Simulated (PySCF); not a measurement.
An element was calculated at PBE (PySCF 2.14, spin-free X2C, a triple-zeta basis, no spin-orbit coupling), in the ground configurations that NIST lists.

- electron affinity: 1.961 eV
- first ionisation energy: 8.327 eV
- second ionisation energy: 17.838 eV
- third ionisation energy: 26.137 eV

Question: Which element is it?

Answer: Polonium (Po, Z = 84), in aug-cc-pwCVTZ-DK3 with one added diffuse shell each of s, d, f type. NIST lists 8.418, 19.3 ± 1.7, 27.3 ± 0.7 eV for these ionisation energies.
